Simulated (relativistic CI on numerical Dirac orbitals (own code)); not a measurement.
Level scheme of Fm38+

Calculated at this level of theory: Dirac-Coulomb-Breit CI, KLI orbitals optimised for each configuration, model QED (radiative potential, 1s self-energy scaled to tabulated hydrogen-like ionisation energies), unscaled Slater integrals (own radial code, finite nucleus).

Configuration list (outside the closed core [Kr] 4d10): 4f14 5s2, 4f14 5s 5p, 4f14 5s 5d, 4f14 5s 5f, 4f14 5p 5d, 4f13 5s2 5p, 4f14 5s 5g, 4f13 5s2 5d, 4f14 5p2, 4f13 5p3, 4f13 5p2 5d, 4f14 5d2, 4f13 5p 5d2, 4f13 5d3, 4f14 5f2, 4f13 5p 5f2, 4f13 5d 5f2. Double excitations out of closed p, d and f shells are left out; levels of such configurations are missing from the list, as are those of other unlisted configurations, and high levels can miss mixing partners.

```csv
No.,Configuration,Term,J,E (eV),%,Next component (%)
1,4f14 5s2,1S,0,0.000,100,
2,4f14 5s 5p,3P°,0,76.045,100,
3,4f14 5s 5p,3P°,1,82.222,73,27 1P°
4,4f14 5p2,3P,0,172.508,69,31 1S
5,4f14 5s 5p,3P°,2,204.568,100,
6,4f14 5s 5p,1P°,1,216.890,72,27 3P°
7,4f14 5p2,3P,1,295.176,100,
8,4f14 5p2,1D,2,296.468,64,33 3P
9,4f13 5s2 5p,3D,3,322.258,57,28 3F
10,4f13 5s2 5p,3G,4,322.833,43,33 1G
11,4f14 5s 5d,3D,1,341.117,100,
12,4f13 5s2 5p,3G,3,341.341,75,18 1F
13,4f13 5s2 5p,3F,2,342.311,33,26 1D
14,4f14 5s 5d,3D,2,344.775,59,16 1D
15,4f14 5s 5d,3D,3,364.466,100,
16,4f14 5s 5d,1D,2,370.238,72,24 3D
17,4f14 5p 5d,3F°,2,421.708,76,19 1D°
18,4f14 5p2,3P,2,425.633,62,36 1D
19,4f14 5p2,1S,0,431.343,68,31 3P
20,4f14 5p 5d,3D°,1,434.319,52,30 1P°
21,4f13 5s2 5p,3G,5,450.608,100,
22,4f13 5s2 5p,1D,2,451.265,53,44 3D
23,4f14 5p 5d,3P°,2,451.825,48,34 3D°
24,4f14 5p 5d,3F°,3,452.054,51,27 1F°
25,4f13 5s2 5p,1F,3,452.686,43,39 3D
26,4f13 5s2 5p,3F,4,454.250,72,24 1G
27,4f13 5s2 5p,3D,1,468.286,100,
28,4f13 5s2 5p,3G,4,470.521,53,42 1G
29,4f13 5s2 5p,3F,2,471.848,55,32 3D
30,4f13 5s2 5p,3F,3,473.092,49,25 1F
```

Energies count from the lowest computed level; ° marks odd parity.

The mean weight of the leading LS term, summed over parents, in these 30 levels is 70 %, and that of the leading jj configuration (from the same eigenvectors) 98 %, so jj coupling describes them better and the LS labels are nominal.

At this charge energies of transitions that change n are usually good to better than 1 %, and those within a shell (Δn = 0) to a few per cent.

LS names give the leading component of a level, which can be under half, so a name can repeat, a term be missing and a line seem to break the LS rules.

Cost: the run behind this took 4.3 s (wall time) on one thread of Intel Xeon Platinum 8488C (Sapphire Rapids). The host was shared with other jobs, which can slow a run.
